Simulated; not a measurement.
**Nudged elastic band run: C2H7FGeS**

The input (input.yaml):

```yaml
crystal:
  periodic: [false, false, false]
  atoms:
    - { symbol: C, position_ang: [-1.386453, 0.143881, 1.445878] }
    - { symbol: S, position_ang: [-0.016527, 1.269911, 1.044062] }
    - { symbol: C, position_ang: [1.114491, 0.096359, 0.21852] }
    - { symbol: Ge, position_ang: [0.586229, -0.299292, -1.638332] }
    - { symbol: F, position_ang: [1.116521, 1.089702, -2.58847] }
    - { symbol: H, position_ang: [-2.173538, 0.75835, 1.923844] }
    - { symbol: H, position_ang: [-1.06772, -0.644175, 2.159125] }
    - { symbol: H, position_ang: [-1.813154, -0.3265, 0.536522] }
    - { symbol: H, position_ang: [2.103935, 0.596066, 0.171262] }
    - { symbol: H, position_ang: [1.240922, -0.827629, 0.822487] }
    - { symbol: H, position_ang: [-0.952286, -0.383569, -1.815514] }
    - { symbol: H, position_ang: [1.32438, -1.528404, -2.245385] }
basis:
  gaussian: { orbitals: def2-SVP }
hamiltonian:
  xc: pbe
  dispersion: d4
neb:
  order_check: false
  images: 7
  f_tol: 0.05
  max_iterations: 60
  final_atoms:
    - { symbol: C, position_ang: [-1.26695412, 0.73192274, 1.2926517] }
    - { symbol: S, position_ang: [-0.3852885, -0.85954024, 1.38689653] }
    - { symbol: C, position_ang: [1.05508271, -0.49796524, 0.32407075] }
    - { symbol: Ge, position_ang: [0.60907909, -0.51069515, -1.59451541] }
    - { symbol: F, position_ang: [-0.62382237, 0.74378152, -1.83847107] }
    - { symbol: H, position_ang: [-2.21647422, 0.59405053, 1.84503783] }
    - { symbol: H, position_ang: [-1.48565974, 1.00507845, 0.24270483] }
    - { symbol: H, position_ang: [-0.68504269, 1.54004794, 1.78180784] }
    - { symbol: H, position_ang: [1.54166583, 0.45603539, 0.61831074] }
    - { symbol: H, position_ang: [1.79008326, -1.30993664, 0.50740295] }
    - { symbol: H, position_ang: [-0.05050921, -1.84872023, -2.01399005] }
    - { symbol: H, position_ang: [1.79463995, -0.09935909, -2.51790764] }
  initial_path:
    images:
      - { positions_ang: [[-1.386453, 0.143881, 1.445878], [-0.016527, 1.269911, 1.044062], [1.114491, 0.096359, 0.21852], [0.586229, -0.299292, -1.638332], [1.116521, 1.089702, -2.58847], [-2.173538, 0.75835, 1.923844], [-1.06772, -0.644175, 2.159125], [-1.813154, -0.3265, 0.536522], [2.103935, 0.596066, 0.171262], [1.240922, -0.827629, 0.822487], [-0.952286, -0.383569, -1.815514], [1.32438, -1.528404, -2.245385]] }
      - { positions_ang: [[-1.32020907, 0.19333418, 1.56933672], [-0.24681105, 1.18106949, 0.84080742], [0.92511307, -0.00031431, 0.12472241], [0.68327915, -0.26552301, -1.71936844], [1.19410351, 1.18440342, -2.53378494], [-2.13325238, 0.80768608, 2.04108957], [-0.86089739, -0.35608311, 2.24828173], [-1.72499036, -0.4216178, 0.88227758], [1.88855559, 0.43450332, 0.26350827], [0.9410796, -0.95430874, 0.64833768], [-0.78710076, -0.428098, -2.08927792], [1.5179301, -1.43035151, -2.24193108]] }
      - { positions_ang: [[-1.25396514, 0.24278737, 1.69279544], [-0.47709511, 1.09222797, 0.63755284], [0.73573515, -0.09698763, 0.03092482], [0.7803293, -0.23175403, -1.80040489], [1.27168601, 1.27910483, -2.47909989], [-2.09296676, 0.85702216, 2.15833514], [-0.65407479, -0.06799122, 2.33743846], [-1.63682672, -0.51673559, 1.22803315], [1.67317617, 0.27294065, 0.35575454], [0.6412372, -1.08098848, 0.47418836], [-0.62191552, -0.47262701, -2.36304183], [1.71148019, -1.33229902, -2.23847715]] }
      - { positions_ang: [[-1.18772121, 0.29224055, 1.81625417], [-0.70737916, 1.00338646, 0.43429825], [0.54635722, -0.19366094, -0.06287277], [0.87737946, -0.19798504, -1.88144133], [1.34926852, 1.37380625, -2.42441483], [-2.05268113, 0.90635824, 2.27558072], [-0.44725218, 0.22010066, 2.4265952], [-1.54866308, -0.61185339, 1.57378873], [1.45779676, 0.11137797, 0.44800081], [0.3413948, -1.20766822, 0.30003904], [-0.45673028, -0.51715601, -2.63680575], [1.90503029, -1.23424652, -2.23502323]] }
      - { positions_ang: [[-1.12147728, 0.34169373, 1.93971289], [-0.93766321, 0.91454494, 0.23104367], [0.35697929, -0.29033425, -0.15667036], [0.97442961, -0.16421606, -1.96247778], [1.42685103, 1.46850766, -2.36972978], [-2.01239551, 0.95569433, 2.39282629], [-0.24042957, 0.50819255, 2.51575193], [-1.46049945, -0.70697118, 1.91954431], [1.24241735, -0.05018471, 0.54024708], [0.04155241, -1.33434796, 0.12588972], [-0.29154504, -0.56168502, -2.91056966], [2.09858038, -1.13619403, -2.23156931]] }
      - { positions_ang: [[-1.15784649, 0.43925099, 1.77794759], [-0.79956953, 0.47102365, 0.52000689], [0.53150515, -0.342242, -0.03648508], [0.88309198, -0.25083583, -1.87048719], [0.91418268, 1.28732613, -2.2369151], [-2.06341519, 0.86528338, 2.25587917], [-0.55173711, 0.63241402, 1.94749015], [-1.26663526, -0.1452164, 1.88511019], [1.31722947, 0.07637032, 0.559763], [0.47868512, -1.32824513, 0.22126803], [-0.23128608, -0.88344382, -2.68642476], [2.02259528, -0.8769853, -2.30315389]] }
      - { positions_ang: [[-1.1942157, 0.53680824, 1.6161823], [-0.66147586, 0.02750235, 0.8089701], [0.706031, -0.39414974, 0.08370019], [0.79175435, -0.3374556, -1.77849659], [0.40151433, 1.10614459, -2.10410042], [-2.11443487, 0.77487243, 2.11893206], [-0.86304465, 0.7566355, 1.37922838], [-1.07277107, 0.41653838, 1.85067607], [1.39204159, 0.20292534, 0.57927891], [0.91581783, -1.3221423, 0.31664633], [-0.17102712, -1.20520262, -2.46227986], [1.94661017, -0.61777656, -2.37473847]] }
      - { positions_ang: [[-1.23058491, 0.63436549, 1.454417], [-0.52338218, -0.41601894, 1.09793332], [0.88055685, -0.44605749, 0.20388547], [0.70041672, -0.42407538, -1.686506], [-0.11115402, 0.92496306, -1.97128575], [-2.16545454, 0.68446148, 1.98198494], [-1.17435219, 0.88085697, 0.8109666], [-0.87890688, 0.97829316, 1.81624196], [1.46685371, 0.32948037, 0.59879483], [1.35295055, -1.31603947, 0.41202464], [-0.11076816, -1.52696143, -2.23813496], [1.87062506, -0.35856783, -2.44632305]] }
      - { positions_ang: [[-1.26695412, 0.73192274, 1.2926517], [-0.3852885, -0.85954024, 1.38689653], [1.05508271, -0.49796524, 0.32407075], [0.60907909, -0.51069515, -1.59451541], [-0.62382237, 0.74378152, -1.83847107], [-2.21647422, 0.59405053, 1.84503783], [-1.48565974, 1.00507845, 0.24270483], [-0.68504269, 1.54004794, 1.78180784], [1.54166583, 0.45603539, 0.61831074], [1.79008326, -1.30993664, 0.50740295], [-0.05050921, -1.84872023, -2.01399005], [1.79463995, -0.09935909, -2.51790764]] }
```

Launched with:

```bash
$ dft run input.yaml --threads 2 --pin off --max-ram 3072MiB --backend cpu --events-out ev --progress --plain --runs-dir out
```

Output, in part (warnings, iteration lines, the closing report on the highest movable image, with atoms numbered from 0):

```
NEB end point (image 0): max|allowed force component| = 6.299e-3 eV/Å (the criterion of neb.relax_end_points is 1.000e-2)
NEB end point (image 8): max|allowed force component| = 1.061e-2 eV/Å (the criterion of neb.relax_end_points is 1.000e-2)
NEB iter   1: max|band force component| = 5.591e2 eV/Å  barrier→ = 165.2217 eV  barrier← = 165.3155 eV  Δτ_max = 0.2000 Å  (265 SCF iters)
NEB iter   2: max|band force component| = 1.920e2 eV/Å  barrier→ = 65.0327 eV  barrier← = 65.1264 eV  Δτ_max = 0.2000 Å  (222 SCF iters)
NEB iter   3: max|band force component| = 6.081e1 eV/Å  barrier→ = 26.7420 eV  barrier← = 26.8358 eV  Δτ_max = 0.1950 Å  (217 SCF iters)
NEB iter   4: max|band force component| = 4.601e1 eV/Å  barrier→ = 17.6236 eV  barrier← = 17.7173 eV  Δτ_max = 0.1941 Å  (215 SCF iters)
NEB iter   5: max|band force component| = 2.588e1 eV/Å  barrier→ = 8.4189 eV  barrier← = 8.5126 eV  Δτ_max = 0.1952 Å  (218 SCF iters)
NEB iter   6: max|band force component| = 1.581e1 eV/Å  barrier→ = 4.1389 eV  barrier← = 4.2326 eV  Δτ_max = 0.2000 Å  (210 SCF iters)
NEB iter   7: max|band force component| = 1.047e1 eV/Å  barrier→ = 1.9249 eV  barrier← = 2.0186 eV  Δτ_max = 0.1951 Å  (203 SCF iters)
NEB iter   8: max|band force component| = 6.598e0 eV/Å  barrier→ = 0.8060 eV  barrier← = 0.8997 eV  Δτ_max = 0.1982 Å  (214 SCF iters)
NEB iter   9: max|band force component| = 2.460e0 eV/Å  barrier→ = 0.2353 eV  barrier← = 0.3290 eV  Δτ_max = 0.1964 Å  (209 SCF iters)
NEB iter  10: max|band force component| = 1.008e0 eV/Å  barrier→ = 0.0972 eV  barrier← = 0.1910 eV  Δτ_max = 0.1658 Å  (202 SCF iters)
NEB iter  11: max|band force component| = 4.312e-1 eV/Å  barrier→ = 0.0686 eV  barrier← = 0.1623 eV  CI = image 2  Δτ_max = 0.1196 Å  (201 SCF iters)
NEB iter  12: max|band force component| = 2.637e-1 eV/Å  barrier→ = 0.0701 eV  barrier← = 0.1638 eV  CI = image 2  Δτ_max = 0.0572 Å  (204 SCF iters)
NEB iter  13: max|band force component| = 8.814e-2 eV/Å  barrier→ = 0.0699 eV  barrier← = 0.1637 eV  CI = image 2  Δτ_max = 0.0452 Å  (208 SCF iters)
NEB iter  14: max|band force component| = 3.827e-2 eV/Å  barrier→ = 0.0699 eV  barrier← = 0.1636 eV  CI = image 2  Δτ_max = 0.0000 Å  (391 SCF iters)
Total energy: -72226.34316727 eV, -2654.2691546234 hartree
Atom 0 at    -1.355619     0.241979     1.769923 Å, force    -0.002206    -0.004649     0.002174 eV/Å
Atom 1 at    -0.352019     1.212331     0.603378 Å, force     0.001614     0.003463    -0.001551 eV/Å
Atom 2 at     0.850000    -0.058345     0.049986 Å, force     0.000750    -0.003983    -0.001214 eV/Å
Atom 3 at     0.789454    -0.262706    -1.905798 Å, force    -0.003935     0.000176     0.002018 eV/Å
Atom 4 at     1.229382     1.299613    -2.595777 Å, force     0.001086    -0.000883     0.000518 eV/Å
Atom 5 at    -2.131868     0.929487     2.159373 Å, force     0.000757    -0.000099    -0.001100 eV/Å
Atom 6 at    -0.751266    -0.127595     2.623255 Å, force    -0.000571     0.000333    -0.000717 eV/Å
Atom 7 at    -1.861894    -0.608676     1.269651 Å, force     0.000617     0.001621     0.000452 eV/Å
Atom 8 at     1.875619     0.201118     0.383435 Å, force     0.000488     0.000950     0.000781 eV/Å
Atom 9 at     0.589154    -1.037991     0.501446 Å, force     0.001155     0.002478     0.001680 eV/Å
Atom 10 at    -0.652006    -0.573918    -2.382931 Å, force     0.000323    -0.000403    -0.002087 eV/Å
Atom 11 at     1.847862    -1.270598    -2.441942 Å, force    -0.000077     0.000995    -0.000953 eV/Å
Dipole moment:    -0.131144    -0.595108     0.429683 e Å
```

The forces met the threshold. The profile has 2 maxima (images 2, 6) with wells between them (image 4): this band takes more than one step, which may be the mechanism or a detour left from its start path. A vibrational analysis at the climbing image gives one clearly imaginary mode, 67i cm⁻¹: a first-order saddle point.

Final band (atoms are numbered from 1 in the order of the input):

| image | path coordinate (Å) | energy (eV) | dihedral C1–S2–C3–Ge4 (°) |
| --- | --- | --- | --- |
| 0 | 0.00 | 0.000 | 78 |
| 1 | 0.97 | 0.037 | 99 |
| 2 | 1.94 | 0.070 | 123 |
| 3 | 3.05 | 0.045 | 151 |
| 4 | 4.17 | 0.023 | 176 |
| 5 | 5.28 | 0.030 | -155 |
| 6 | 6.40 | 0.057 | -128 |
| 7 | 7.52 | -0.003 | -101 |
| 8 | 8.63 | -0.094 | -76 |

Run time: 4.7 min on 2 threads of Arm Neoverse V1, with other jobs on the host, peak memory 0.18 GiB.
